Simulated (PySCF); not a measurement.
**31P chemical shifts**

PySCF calculation with shielding tensors at PBE0/pcSseg-1 (GIAO) and geometry: GFN2-xTB; one computed conformer, no relativistic terms, isolated molecule, fast rotation and ring inversion assumed for equivalent nuclei.

Shieldings were converted by a linear fit to measured shifts: 31P: δ = 270.09 − 0.828σ (rms 18.1 ppm, 64 shifts vs H3PO4, solution or neat liquid). Occasional misses reach two or three times the rms, and more in compound classes unlike the fitted ones.

Question: Give the 31P shifts of `F[SiH2]C#C[SiH2]P`, `COP(=O)(OC)O[SiH3]`, `FC1CP(n2cccc2)C1`, `COC(=O)c1occ(SC)p1`.

Answer: 
```
          compound                                        environment  δ (ppm)
 F[SiH2]C#C[SiH2]P                       phosphorus bonded to Si, 2 H   -227.0
COP(=O)(OC)O[SiH3]                           phosphorus bonded to 4 O      3.1
  FC1CP(n2cccc2)C1  phosphorus bonded to 2 C, N, in a 4-membered ring     -5.5
COC(=O)c1occ(SC)p1     phosphorus bonded to 2 C, in a 5-membered ring    153.7
```

Question: Match the shifts 224.1, 112.0, 24.7, -45.7, -185.5, -217.0 ppm to `O=[P@]1(c2ccc(F)cc2)C=C1F`, `CP(N)c1cccc(F)c1`, `Clc1cpc[nH]1`, `P[SiH](P)Cl`, `C#C[Si@](F)([SiH3])P`, `C#Cc1cc([SiH3])ccp1`.

Answer: 224.1: C#Cc1cc([SiH3])ccp1 (phosphorus bonded to 2 C, in a 6-membered ring); 112.0: Clc1cpc[nH]1 (phosphorus bonded to 2 C, in a 5-membered ring); 24.7: CP(N)c1cccc(F)c1 (phosphorus bonded to 2 C, N); -45.7: O=[P@]1(c2ccc(F)cc2)C=C1F (phosphorus bonded to 3 C, O, in a 3-membered ring); -185.5: P[SiH](P)Cl (phosphorus bonded to Si, 2 H); -217.0: C#C[Si@](F)([SiH3])P (phosphorus bonded to Si, 2 H).

Cost: 10 timed runs behind this (PBE0/pcSseg-1 NMR shielding; inputs of 9 to 19 atoms) took 12 s to 2.3 min of wall time each (median 38 s), on one thread of various AMD EPYC and Arm Neoverse processors (where recorded). Some hosts were shared with other jobs, which can slow a run.
